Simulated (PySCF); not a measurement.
CH7FOSi3, SMILES O[Si]1(F)[SiH2]C[SiH2]1. Atoms are numbered in the order given.

```xyz
13

O      2.1864    -1.0675     0.0000
Si     0.9049    -0.0184     0.0000
F      1.5290     1.4989     0.0000
Si    -0.9117    -0.1997    -1.4678
C     -1.9936     0.3620     0.0000
Si    -0.9117    -0.1997     1.4678
H      3.0747    -0.6952     0.0000
H     -1.0394     0.6194    -2.7087
H     -1.1836    -1.6330    -1.7911
H     -3.0270    -0.0167     0.0000
H     -2.0313     1.4660     0.0000
H     -1.1836    -1.6330     1.7911
H     -1.0394     0.6194     2.7087
```
Charge 0, spin multiplicity 1.

Geometry: ωB97X-D3(BJ)/def2-SVP. The geometry has at least one imaginary mode, so it is a saddle point at that level. This is a generated structure with no PubChem entry under its InChIKey; it may be hypothetical. The values are those of a single conformer.

Computed with PBE/def2-TZVP in PySCF.

Computed frontier levels, gap, dipole moment and polarisability:
```yaml
highest_occupied_level: -5.83 eV
lowest_empty_level: -1.89 eV
orbital_gap: 3.94 eV
dipole_moment: 0.17 D
quadrupole, principal values (traceless, Buckingham form, about the centre of nuclear charge): -7.11, -2.84, 9.95 D·Å
mean_static_polarisability: 98.8 bohr³ (14.64 Å³)
polarisability_principal_values: 80.7, 101.9, 113.8 bohr³
```
